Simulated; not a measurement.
The same ligand exchange along the group Sc, Y.

Program: an electronic-structure code. Geometries: PBE0-D4/def2-TZVP. ΔE: electronic, gas phase. CBS: MP2 limit from def2 TZ/QZ plus the TZ coupled-cluster correction, frozen cores. This one scheme is used for every species. DFT in def2-TZVPP. def2 core potentials past Kr. For Sc, Y outer-core shells are correlated without core-valence functions, which leaves a few kJ/mol of doubt a bond. Scalar relativity is left out up to krypton. One conformer a species, not always the lowest.

```tsv
reaction	PBE0-D4 (eV)	ωB97X-V (eV)	revPBE-D4 (eV)	B2PLYP (eV)	CCSD(T)/CBS(def2) (eV)
`C[O][Sc]([CH3])[F]` + H–F → `[CH3][Sc]([F])[F]` + CH₃OH	-0.49	-0.54	-0.50	-0.48	-0.38
`C[O][Y]([CH3])[F]` + H–F → `[CH3][Y]([F])[F]` + CH₃OH	-0.54	-0.58	-0.57	-0.53	-0.49
```

Largest T1 diagnostic: 0.016, for `[CH3][Sc]([F])[F]`.

Wall-clock times of runs on species here: CCSD(T)/def2-TZVPP single point (6 runs), 0.25 s to 6.7 min each. They ran on 2 to 4 threads of Arm Neoverse V1 or Arm Neoverse V2 (where recorded). Some shared hosts; development build.
